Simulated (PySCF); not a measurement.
Highest harmonic wavenumber (cm⁻¹) of eight silicon and germanium compounds: PBE-D3(BJ) beside B3LYP-D3(BJ), computed with PySCF for isolated molecules in the bases named; differences from unrounded values. The eight are the first of their class met in an unordered collection, after screening for sound electronic states; none was chosen by its value. Each level has its own optimised geometry.

```tsv
molecule	basis	B3LYP-D3(BJ)	PBE-D3(BJ)	difference
C3H9NSi2, SMILES C#C[Si@@H](C)N[SiH3]	def2-SVP	3577	3504	-73
C₂H₉FOSi₂, SMILES [Si@@H](F)(C[SiH3])CO	def2-SVP	3796	3673	-123
C2H10OSi3, SMILES [SiH2]([SiH2]CC=O)[SiH3]	def2-SVP	3120	3068	-52
Ge(H)2(F)(Et) (C2H7FGe), SMILES C[CH2][GeH2][F]	def2-SVP	3118	3065	-53
C2H9ClOSi2, SMILES C[Si@@H](Cl)[C@@H](O)[SiH3]	def2-SVP	3788	3666	-122
C₄H₁₁NSi, SMILES C/C(=C/[SiH3])CN	def2-SVP	3600	3526	-74
C₂H₅ClO₂Si, SMILES [SiH](O)(O)C(=C)Cl	def2-SVP	3867	3754	-113
Si(Cl)(OH)2(OMe) (CH5ClO3Si), SMILES Cl[Si](O)(OC)O	def2-SVP	3884	3774	-110
```

PBE-D3(BJ) lies below B3LYP-D3(BJ) in 8 and above it in 0 of the eight; the mean signed difference is -90 and the largest -123 cm⁻¹.
